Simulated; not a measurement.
Other settings, tried on C18H24, a nanocrystal cut from hexagonal diamond.

```yaml
crystal:
  periodic: [false, false, false]
  atoms:
    - {symbol: C, position_ang: [-0.001126, -2.906279, -0.772633]}
    - {symbol: C, position_ang: [-0.002230, -2.904833, 0.778087]}
    - {symbol: C, position_ang: [-0.000710, -1.464743, -1.289476]}
    - {symbol: C, position_ang: [-1.247388, -0.720101, -0.784830]}
    - {symbol: C, position_ang: [-0.000976, -1.462333, 1.292198]}
    - {symbol: C, position_ang: [-1.247505, -0.718455, 0.786179]}
    - {symbol: C, position_ang: [-1.267098, 0.731118, -1.291535]}
    - {symbol: C, position_ang: [-2.515626, 1.453099, -0.776695]}
    - {symbol: C, position_ang: [-1.266971, 0.733738, 1.290191]}
    - {symbol: C, position_ang: [-2.515091, 1.455462, 0.774017]}
    - {symbol: C, position_ang: [1.246654, -0.721327, -0.784836]}
    - {symbol: C, position_ang: [1.246557, -0.720059, 0.786154]}
    - {symbol: C, position_ang: [1.267802, 0.729898, -1.291554]}
    - {symbol: C, position_ang: [0.000713, 1.439075, -0.786805]}
    - {symbol: C, position_ang: [1.267971, 0.732068, 1.290176]}
    - {symbol: C, position_ang: [0.000935, 1.440498, 0.784153]}
    - {symbol: C, position_ang: [2.516825, 1.451030, -0.776743]}
    - {symbol: C, position_ang: [2.517260, 1.451759, 0.773970]}
    - {symbol: H, position_ang: [-0.884151, -3.437204, -1.167357]}
    - {symbol: H, position_ang: [0.882725, -3.436859, -1.166005]}
    - {symbol: H, position_ang: [-0.886687, -3.433673, 1.172442]}
    - {symbol: H, position_ang: [0.880184, -3.436042, 1.173792]}
    - {symbol: H, position_ang: [-0.000732, -1.461537, -2.395090]}
    - {symbol: H, position_ang: [-2.148145, -1.239974, -1.159592]}
    - {symbol: H, position_ang: [-0.000907, -1.457018, 2.397801]}
    - {symbol: H, position_ang: [-2.148365, -1.237494, 1.161877]}
    - {symbol: H, position_ang: [-1.263296, 0.727970, -2.397147]}
    - {symbol: H, position_ang: [-3.416856, 0.952618, -1.170082]}
    - {symbol: H, position_ang: [-2.533322, 2.482783, -1.172760]}
    - {symbol: H, position_ang: [-1.263219, 0.732613, 2.395806]}
    - {symbol: H, position_ang: [-3.416757, 0.957571, 1.169647]}
    - {symbol: H, position_ang: [-2.530966, 2.486412, 1.166872]}
    - {symbol: H, position_ang: [2.146915, -1.242072, -1.159592]}
    - {symbol: H, position_ang: [2.146710, -1.240306, 1.161847]}
    - {symbol: H, position_ang: [1.263968, 0.726655, -2.397164]}
    - {symbol: H, position_ang: [0.001196, 2.478594, -1.162958]}
    - {symbol: H, position_ang: [1.264230, 0.730993, 2.395790]}
    - {symbol: H, position_ang: [0.001625, 2.480695, 1.158402]}
    - {symbol: H, position_ang: [3.417827, 0.951066, -1.171277]}
    - {symbol: H, position_ang: [2.534160, 2.481161, -1.171685]}
    - {symbol: H, position_ang: [3.417986, 0.951231, 1.168423]}
    - {symbol: H, position_ang: [2.535879, 2.482203, 1.167996]}
basis:
  gaussian: {orbitals: def2-mTZVP, fitting: {mean_field: def2-universal-jkfit}}
hamiltonian: {xc: {name: B2PLYP}}
accuracy: high
scf: {omitted_lower_state_checks: [starts]}
output: {forces: true}
```

```sh
$ dft run in.yaml --threads 2 --pin off --events-out ev --progress --plain --max-ram 22528MiB --backend cuda --devices 0, --max-vram 18GiB
```

Output, abridged:

```
Functional definition: B2PLYP
1782 factors; integrals over basis functions are off by at most 3.0e-1 eV
mean field evaluation 1: about -18999.1143 eV, gradient 9.1e1 eV
mean field evaluation 2: about -18999.1410 eV, gradient 9.1e1 eV
mean field evaluation 4: about -19018.9550 eV, gradient 1.4e1 eV
mean field evaluation 8: about -19019.3715 eV, gradient 1.8e-1 eV
mean field evaluation 16: about -19019.3715 eV, gradient 1.2e-5 eV
mean field -19019.37152742 eV, -698.9490118395 hartree, gradient 2.4e-8 eV, S^2 0.000000; 0 other end points of the search recorded, 0 dependent functions left out
18 core orbitals not correlated: weight in the atoms' cores, before any rotation towards them, 1.000 or more for the frozen orbitals, at most 0.000 for the correlated occupied ones
reference -19019.37157333 eV, -698.9490135270 hartree; 48, 48 occupied and 348, 348 virtual orbitals, 1782 factors
second order -82.70446973 eV of doubles, -0.00000000 eV of singles
Total energy: -19041.70178016 eV, -699.7696334919 hartree
Atom 0 force     0.000439    -0.267798    -0.229517 eV/Å
Atom 1 force    -0.000561    -0.267471     0.229652 eV/Å
Atom 2 force    -0.000115     0.051810    -0.260997 eV/Å
Atom 3 force    -0.218777    -0.126909    -0.072118 eV/Å
Atom 4 force     0.000163     0.052578     0.261333 eV/Å
Atom 5 force    -0.219024    -0.126810     0.072228 eV/Å
Atom 6 force     0.045461    -0.026296    -0.260924 eV/Å
Atom 7 force    -0.231766     0.133492    -0.229951 eV/Å
Atom 8 force     0.045375    -0.026110     0.261041 eV/Å
Atom 9 force    -0.231207     0.134724     0.229570 eV/Å
Atom 10 force     0.218769    -0.127342    -0.072272 eV/Å
Atom 11 force     0.219009    -0.127404     0.072483 eV/Å
Atom 12 force    -0.045960    -0.026569    -0.260845 eV/Å
Atom 13 force     0.000323     0.253602    -0.073254 eV/Å
Atom 14 force    -0.045864    -0.025917     0.260798 eV/Å
Atom 15 force     0.000393     0.254164     0.072845 eV/Å
Atom 16 force     0.231498     0.133823    -0.230039 eV/Å
Atom 17 force     0.231374     0.133684     0.229566 eV/Å
Atom 18 force     0.282038     0.155913     0.138498 eV/Å
Atom 19 force    -0.282806     0.155371     0.137948 eV/Å
Atom 20 force     0.282985     0.154945    -0.138188 eV/Å
Atom 21 force    -0.281821     0.156005    -0.138752 eV/Å
Atom 22 force    -0.000037    -0.022094     0.319322 eV/Å
Atom 23 force     0.270180     0.156085     0.122718 eV/Å
Atom 24 force    -0.000172    -0.022802    -0.319161 eV/Å
Atom 25 force     0.270502     0.155974    -0.122953 eV/Å
Atom 26 force    -0.019957     0.011677     0.319459 eV/Å
Atom 27 force     0.276157     0.167383     0.137593 eV/Å
Atom 28 force    -0.006654    -0.322299     0.138555 eV/Å
Atom 29 force    -0.019804     0.010975    -0.319444 eV/Å
Atom 30 force     0.276348     0.165866    -0.138499 eV/Å
Atom 31 force    -0.007749    -0.322754    -0.137420 eV/Å
Atom 32 force    -0.270148     0.156365     0.122702 eV/Å
Atom 33 force    -0.269983     0.156192    -0.122891 eV/Å
Atom 34 force     0.020158     0.011900     0.319409 eV/Å
Atom 35 force    -0.000086    -0.311994     0.123020 eV/Å
Atom 36 force     0.019721     0.010970    -0.319433 eV/Å
Atom 37 force    -0.000238    -0.311927    -0.122385 eV/Å
Atom 38 force    -0.276084     0.166797     0.138026 eV/Å
Atom 39 force     0.007250    -0.322585     0.138150 eV/Å
Atom 40 force    -0.275842     0.167125    -0.137884 eV/Å
Atom 41 force     0.006508    -0.322341    -0.137988 eV/Å
Dipole moment:     0.000007     0.000002     0.000010 e Å
Checks for a lower state left out: starts
```

Hardware: 2 threads of AMD EPYC 7R13 on a shared host and a share (18 GiB) of an NVIDIA H100 80GB HBM3. Wall time 35 s, peak host memory 2.8 GiB.

Correlated methods freeze 18 core orbitals.
